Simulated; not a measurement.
`[CH3][Zn][CH2]Cl` + PH₃ → `[CH3][Zn][PH2]` + `CCl`  (ligand exchange at a Zn–C bond)

Isolated molecules relaxed with PBE0-D4/def2-TZVP; ΔE leaves out vibrations. CCSD(T)/CBS is the MP2 limit (def2-TZVPP, def2-QZVPP) plus CCSD(T) − MP2 in def2-TZVPP, frozen cores. This one scheme is used for every species. Functionals use def2-TZVPP. Scalar relativity is left out up to krypton. Each species was taken in one conformer, which may not be the lowest.

`[CH3][Zn][CH2]Cl`:

Cartesian coordinates in Å:
```
C 0.114 -0.675 1.849
Zn -0.128 -0.010 0.047
C -0.296 0.661 -1.783
Cl 1.389 0.804 -2.418
H 1.176 -0.772 2.086
H -0.337 0.002 2.578
H -0.351 -1.657 1.968
H -0.741 1.652 -1.863
H -0.826 -0.005 -2.463
```

PH₃:

```xyz
4

P     0.159   -0.431    0.355
H    -1.189   -0.198   -0.026
H     0.637   -0.309   -0.976
H     0.394    0.938    0.647
```

`[CH3][Zn][PH2]`:

Cartesian coordinates in Å:
```
C -0.106 1.591 0.641
Zn 0.262 -0.173 -0.095
P 0.756 -2.233 -0.959
H -0.070 1.569 1.733
H -1.098 1.936 0.341
H 0.630 2.319 0.292
H -0.279 -2.125 -1.932
H -0.096 -2.883 -0.021
```

`CCl`:

Z-matrix (Å, degrees):
```
C
Cl 1 1.773
H 1 1.088 2 108.6
H 1 1.087 2 108.7 3 -120.0
H 1 1.088 2 108.7 3 120.0
```

```csv
level,ΔE (kJ/mol),difference from CCSD(T)/CBS
r2SCAN-D4,-73.8,-1.7
ωB97X-V,-70.4,1.7
ωB97M-V,-70.4,1.7
PBE,-75.0,-2.9
r2SCAN,-74.0,-1.9
HF/def2-QZVPP,-78.6,-6.5
MP2/def2-QZVPP,-70.9,1.2
SCS-MP2/def2-QZVPP,-69.4,2.7
HF/CBS(def2),-78.6,-6.5
CCSD/CBS(def2),-72.9,-0.8
CCSD(T)/CBS,-72.1,0
```

Largest T1 diagnostic among the species: 0.014.

In def2-TZVPP, CCSD(T) changes the Hartree–Fock value by +10.4 kJ/mol (the triples alone add +0.8 kJ/mol) and MP2 by +9.9 kJ/mol.

Wall-clock times of runs on species here (4 to 9 atoms): CCSD(T)/def2-TZVPP single point (2 runs), 1 to 3 s each on 2 threads; r2SCAN-D4/def2-TZVPP single point (4 runs), 1.6 to 7.5 s each on 2 to 4 threads; wB97M-V/def2-TZVPP single point (4 runs), 2.8 to 19 s each on 2 to 4 threads; PBE0-D4/def2-TZVP relaxation (4 runs), 2.5 to 33 s each on 2 to 4 threads. They ran on Arm Neoverse N1 or Arm Neoverse V1 (where recorded). Some hosts were shared, so the times are rough. The program was a development build.
